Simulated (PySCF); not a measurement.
Isomers of C7H13P, mass 128.075 u with the commonest isotopes. The calculation used PBE0/pcSseg-1 in PySCF (dipole) on a GFN2-xTB geometry, gas phase. One conformer each, none proved a minimum here; rigid rotors.

Problem. Order these by radius of gyration √(Σ m r²/M), smallest first.
A. `[CH2:1]=[C:2]([CH3:3])[P:4]([CH3:5])[CH:6]1[CH2:7][CH2:8]1` with C1–C2–P4–C5 -26°, C2–P4–C6–C7 -101°
B. `[CH2:1]=[CH:2]/[CH:3]=[P:4]/[C:5]([CH3:6])([CH3:7])[CH3:8]` with C1–C2–C3–P4 180°
C. `C=C[PH](C=C)(C=C)C`

Solution. C (2.023 Å), A (2.069 Å), B (2.297 Å).

Problem. Order these by dipole moment, largest first.
A. `C=C[PH](C)(C=C)C=C`
B. `[CH2:1]=[CH:2]/[CH:3]=[P:4]/[C:5]([CH3:6])([CH3:7])[CH3:8]` with C1–C2–C3–P4 180°
C. `[CH2:1]=[C:2]([CH3:3])[P:4]([CH3:5])[CH:6]1[CH2:7][CH2:8]1` with C1–C2–P4–C5 -26°, C2–P4–C6–C7 -101°

Solution. B (1.30 D), C (1.17 D), A (0.12 D).

Problem. Order these by rotational constant A, largest first.
A. `[CH2:1]=[C:2]([CH3:3])[P:4]([CH3:5])[CH:6]1[CH2:7][CH2:8]1` with C1–C2–P4–C5 -26°, C2–P4–C6–C7 -101°
B. `[CH2:1]=[CH:2]/[CH:3]=[P:4]/[C:5]([CH3:6])([CH3:7])[CH3:8]` with C1–C2–C3–P4 180°
C. `[PH](C)(C=C)(C=C)C=C`

Solution. B (3513 MHz), A (2511 MHz), C (1719 MHz).

```json
{"SMILES": "C=C[PH](C)(C=C)C=C", "point group": "C1", "Ia (u·Å²)": "294.00", "Ib (u·Å²)": "351.93", "Ic (u·Å²)": "402.30", "κ": "-0.22", "μa (D)": "0.12", "μb (D)": "0.04", "μc (D)": "0.02"}
{"SMILES": "C=C/C=P/C(C)(C)C", "point group": "Cs", "Ia (u·Å²)": "143.86", "Ib (u·Å²)": "587.22", "Ic (u·Å²)": "619.98", "κ": "-0.97", "μa (D)": "0.29", "μb (D)": "1.26", "μc (D)": "0.00"}
{"SMILES": "C=C(C)P(C)C1CC1", "point group": "C1", "Ia (u·Å²)": "201.30", "Ib (u·Å²)": "375.87", "Ic (u·Å²)": "519.59", "κ": "-0.52", "μa (D)": "0.33", "μb (D)": "0.15", "μc (D)": "1.11"}
```

Time and hardware: 3 timed runs behind this (PBE0/pcSseg-1 NMR shielding; inputs of 21 atoms) took 38 s to 1.7 min of wall time each, on one thread of Arm Neoverse V1 or Intel Xeon Platinum 8488C (where recorded). Some hosts were shared with other jobs, which can slow a run.
